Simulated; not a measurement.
Reactions of C₂H₉NO₃Si (`CN(C)[Si](O)(O)O`).

Computed with an electronic-structure code on PBE0-D4/def2-TZVP structures; ΔE is electronic, products minus reactants. CCSD(T)/CBS adds triple-zeta CCSD(T) − MP2 to the extrapolated MP2 energy (def2 sets, frozen cores). This one scheme is used for every species. DFT in def2-TZVPP. B3LYP here is the variant with VWN-RPA as its local correlation; programs differ in this. For Br, Ga, Se outer-core shells are correlated without core-valence functions, which leaves a few kJ/mol of doubt a bond. Scalar relativity is left out up to krypton. Each species was taken in one conformer, which may not be the lowest.

| reaction | B3LYP-D4 (eV) | PBE-D4 (eV) | ωB97M-V (eV) | CCSD/CBS(def2) (eV) | CCSD(T)/CBS(def2) (eV) |
| --- | --- | --- | --- | --- | --- |
| `CN(C)[Si](O)(O)O` + H₂ → `CN(C)[SiH](O)O` + H₂O | 0.99 | 0.92 | 1.00 | 0.95 | 0.97 |
| `CN(C)[Si](O)(O)O` + H₂Se → `O[Si](O)(O)[SeH]` + dimethylamine | 0.06 | -0.05 | 0.06 | 0.03 | 0.03 |
| `CN(C)[Si](O)(O)O` + `BO` → `BO[Si](O)(O)O` + dimethylamine | -0.40 | -0.32 | -0.39 | -0.44 | -0.40 |
| `CN(C)[Si](O)(O)O` + `BSC=C` → `C=CS[Si](O)(O)O` + `BN(C)C` | -0.53 | -0.58 | -0.52 | -0.48 | -0.51 |
| `CN(C)[Si](O)(O)O` + `OB(F)[SiH2]Br` → `CN(C)[Si](O)(O)Br` + `O[SiH2]B(O)F` | 0.17 | 0.18 | 0.19 | 0.20 | 0.20 |
| `CN(C)[Si](O)(O)O` + `C[SiH](O)[GaH2]` → `C[SiH](O)[Si](O)(O)O` + `C[N](C)[GaH2]` | 0.24 | 0.13 | 0.34 | 0.29 | 0.24 |
| `CN(C)[Si](O)(O)O` → `O[SiH](O)O` + `C=NC` | 1.78 | 1.81 | 1.89 | 1.84 | 1.84 |
| `CN(C)[Si](O)(O)O` + `CB[SiH](O)Cl` → `O[SiH](Cl)[Si](O)(O)O` + `CBN(C)C` | -0.99 | -1.09 | -0.93 | -0.91 | -0.95 |
| `CN(C)[Si](O)(O)O` + `F[SiH]` → `O[Si](O)(O)F` + `CN(C)[SiH]` | -0.68 | -0.73 | -0.64 | -0.69 | -0.72 |
| `CN(C)[Si](O)(O)O` + H–F → `O[Si](O)(O)F` + dimethylamine | -0.95 | -0.88 | -0.96 | -0.98 | -0.93 |

Largest T1 diagnostic: 0.015, for `F[SiH]`.

Wall times of runs on species here (2 to 16 atoms): PBE-D4/def2-TZVPP single point (27 runs), 0.1 to 9 s each on 2 to 4 threads, plus one NVIDIA H100 GPU for 6 of the runs; PBE0-D4/def2-TZVP vibrational analysis (22 runs), 0.15 s to 5 min each on 2 to 4 threads, plus one NVIDIA H100 GPU for 3 of the runs. They ran on various AMD EPYC, Arm Neoverse and Intel Xeon processors (where recorded). Some hosts and some GPUs were shared, and the program was a development build.
